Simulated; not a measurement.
Harmonic frequencies (cm⁻¹) at PBE0-D4/def2-TZVP from the program: 162, 344, 371, 477, 596, 676, 875, 1999, 3956.

Each molecule was computed in one conformer, which needn't be the lowest.

Question: Which molecule is it?
A. `N=CC=S`
B. `[OH][AlH][I]`
C. `[OH][AlH][CH2]F`
D. `ClC=C(Cl)Cl`

Answer: B.

Wall times of runs on species here: PBE0-D4/def2-TZVP vibrational analysis (4 runs), 38 s to 2 min each. They ran on 2 threads of various Arm Neoverse and Intel Xeon processors. Shared hosts; development build.
